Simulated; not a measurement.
Species: Ac I. Configuration: [Rn] 6d1 7s2.

Method: scalar-relativistic Kohn-Sham, LDA (Slater exchange, Perdew-Wang correlation), spin-polarised, spherical densities, finite nucleus; open shells are filled with parallel spins first (spin-orbit coupling, left out, can overturn this in heavy ions); Fermi nuclear charge, rms radius 5.6697 fm; hard spherical wall at 10 bohr; computed with a radial shooting solver on a logarithmic mesh with Libxc functionals.

Energy parts (eV):
part                       energy
total                  -698746.47
kinetic                 809986.22
electron-nucleus      -1759168.04
Hartree                 262183.14
exchange-correlation    -11747.78

Orbitals (lengths in bohr, moments of r in powers of bohr; r(90%) holds 90 % of the orbital's charge):
| orbital | occ. | eigenvalue (eV) | <r^2> | r(90%) | <r> | <1/r> |
|---|---|---|---|---|---|---|
| 1s down | 1 | -106909.2 | 0.0002876 | 0.0265 | 0.01434 | 115.6 |
| 1s up | 1 | -106909.2 | 0.0002876 | 0.0265 | 0.01434 | 115.6 |
| 2s up | 1 | -19740.04 | 0.004316 | 0.0940 | 0.06025 | 27.23 |
| 2s down | 1 | -19740.03 | 0.004316 | 0.0940 | 0.06025 | 27.23 |
| 2p up | 3 | -16594.57 | 0.003793 | 0.0910 | 0.05564 | 23.15 |
| 2p down | 3 | -16594.56 | 0.003793 | 0.0910 | 0.05564 | 23.15 |
| 3s up | 1 | -4922.327 | 0.02765 | 0.228 | 0.1554 | 10.06 |
| 3s down | 1 | -4922.322 | 0.02765 | 0.228 | 0.1554 | 10.06 |
| 3p up | 3 | -4040.985 | 0.02928 | 0.238 | 0.1588 | 8.905 |
| 3p down | 3 | -4040.980 | 0.02928 | 0.238 | 0.1588 | 8.905 |
| 3d up | 5 | -3233.087 | 0.02432 | 0.223 | 0.1443 | 8.295 |
| 3d down | 5 | -3233.080 | 0.02432 | 0.223 | 0.1443 | 8.295 |
| 4s up | 1 | -1221.908 | 0.1289 | 0.484 | 0.3380 | 4.379 |
| 4s down | 1 | -1221.899 | 0.1289 | 0.484 | 0.3380 | 4.379 |
| 4p up | 3 | -933.4120 | 0.1494 | 0.524 | 0.3628 | 3.883 |
| 4p down | 3 | -933.4029 | 0.1494 | 0.524 | 0.3628 | 3.883 |
| 4d up | 5 | -628.8089 | 0.1641 | 0.559 | 0.3775 | 3.506 |
| 4d down | 5 | -628.7984 | 0.1641 | 0.559 | 0.3775 | 3.506 |
| 4f up | 7 | -300.8591 | 0.1688 | 0.590 | 0.3788 | 3.154 |
| 4f down | 7 | -300.8478 | 0.1688 | 0.590 | 0.3788 | 3.154 |
| 5s up | 1 | -262.3134 | 0.5697 | 1.01 | 0.7139 | 1.946 |
| 5s down | 1 | -262.2840 | 0.5697 | 1.01 | 0.7139 | 1.946 |
| 5p up | 3 | -174.9004 | 0.7267 | 1.15 | 0.8045 | 1.682 |
| 5p down | 3 | -174.8714 | 0.7267 | 1.15 | 0.8045 | 1.682 |
| 5d up | 5 | -79.9717 | 1.051 | 1.41 | 0.9612 | 1.372 |
| 5d down | 5 | -79.9393 | 1.050 | 1.40 | 0.9610 | 1.372 |
| 6s up | 1 | -40.6059 | 2.858 | 2.28 | 1.599 | 0.8197 |
| 6s down | 1 | -40.4573 | 2.846 | 2.27 | 1.596 | 0.8215 |
| 6p up | 3 | -20.1585 | 4.416 | 2.86 | 1.979 | 0.6513 |
| 6p down | 3 | -19.8952 | 4.385 | 2.85 | 1.972 | 0.6540 |
| 7s up | 1 | -4.0585 | 19.61 | 6.05 | 4.197 | 0.2963 |
| 7s down | 1 | -3.7325 | 20.11 | 6.14 | 4.250 | 0.2920 |
| 6d up | 1 | -2.3572 | 13.79 | 5.35 | 3.441 | 0.3710 |
| 6d down | 0 | -1.9872 | 14.20 | 5.46 | 3.485 | 0.3678 |
| 7p up | 0 | -0.8926 | 30.14 | 7.29 | 5.257 | 0.2305 |
| 7p down | 0 | -0.6884 | 30.77 | 7.35 | 5.318 | 0.2266 |
| 7d up | 0 | 3.1248 | 40.32 | 8.23 | 5.992 | 0.2272 |
| 7d down | 0 | 3.2608 | 40.31 | 8.24 | 5.981 | 0.2295 |

The highest occupied level is 6d up at -2.357 eV. Summed over all electrons, <r^2> = 107.3 bohr^2, which gives a Langevin (diamagnetic) susceptibility term of -85 x 10^-6 cm^3/mol. The electron density at the nucleus is 5.286e+06 e/bohr^3 (large components only). The density falls to 0.001 e/bohr^3 at r = 5.53 bohr. The spin density at the nucleus is -0.542 e/bohr^3 (1s -0.007, 2s -0.142, 3s -0.016, 4s 0.072, 5s -0.082, 6s -5.191, 7s 4.825).

Cost: the calculation behind this took 0.32 s of wall time on one thread (processor not recorded).
